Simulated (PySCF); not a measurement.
Method: PySCF 2.14.0 with PBE-D3(BJ)/def2-TZVP // r2SCAN-D4/def2-SVP. Isolated molecules, 0 K electronic values unless said otherwise. One relaxed conformer stands for a flexible species; it need not be the lowest. 

Reference species (SMILES): `C[CH2][Sn]([NH2])([NH2])[NH2]` (neutral, multiplicity 1).

```
Property                  Result
----------------------  --------
S1 oscillator strength     0.035
HOMO                    -5.56 eV
```

Changed species: `C[CH2][Sn]([NH2])([CH2]C)[NH2]` (2 of 4 NH2 replaced by C2H5; the reference has 1 of 4 NH2 replaced by C2H5).

Question: What does the change do to the S1 oscillator strength and HOMO?

Answer: the S1 oscillator strength goes up by 0.042, to 0.077; the HOMO goes up by 0.13 eV, to -5.43 eV.
